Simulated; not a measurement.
Results of a calculation; reference values are marked as such.
Pu+, 93 electrons, occupied as [Xe] 4f14 5d10 5f6.5 6s1.5 6p6 7s1 (fractional occupations, a model configuration).

Level of theory: Dirac Kohn-Sham, BLYP, spin-unpolarised, spherical densities, point nucleus; open shells fill j = l - 1/2 first (a radial shooting solver on a logarithmic mesh with Libxc functionals).

Energy parts (hartree):
| part | energy |
|---|---|
| total | -29692.3847 |
| kinetic | 36902.0048 |
| electron-nucleus | -77119.0465 |
| Hartree | 11024.4049 |
| exchange-correlation | -499.7480 |

Orbitals (lengths in bohr, moments of r in powers of bohr; <r^-3> diverges for s and p1/2):
orbital  occ.  eigenvalue (hartree)      <r^2>  <r^-3>
1s1/2       2             -4487.768  0.0002456       -
2s1/2       2             -845.0697   0.003608       -
2p1/2       2             -815.1845   0.002476       -
2p3/2       4             -658.4053   0.003639   38220
3s1/2       2             -214.8550    0.02336       -
3p1/2       2             -201.3221    0.02095       -
3p3/2       4             -164.9898    0.02705    9570
3d3/2       4             -143.8438    0.02024    1707
3d5/2       6             -136.5676    0.02186    1297
4s1/2       2             -55.50584     0.1079       -
4p1/2       2             -49.38022     0.1074       -
4p3/2       4             -39.80453     0.1344    2554
4d3/2       4             -30.13679     0.1331   429.5
4d5/2       6             -28.38963     0.1416   317.3
4f5/2       6             -15.66799     0.1335   79.37
4f7/2       8             -15.20427     0.1377   74.07
5s1/2       2             -12.52326     0.4578       -
5p1/2       2             -10.11003     0.4955       -
5p3/2       4              -7.78501     0.6217   617.0
5d3/2       4              -4.27198     0.7817   86.30
5d5/2       6              -3.92762     0.8363   62.70
6s1/2     1.5              -2.00673      2.261       -
6p1/2       2              -1.31603      2.873       -
6p3/2       4              -0.95495      3.892   90.18
7s1/2       1              -0.32987      15.93       -
5f5/2       6              -0.29676      2.548   6.679
5f7/2     0.5              -0.26026      2.816   5.952

The highest occupied level is 5f7/2 at -7.082 eV. Summed over all electrons, <r^2> = 74.55 bohr^2, which gives a Langevin (diamagnetic) susceptibility term of -59 x 10^-6 cm^3/mol.

The run behind this took 0.3 s of wall time on one thread (processor not recorded).
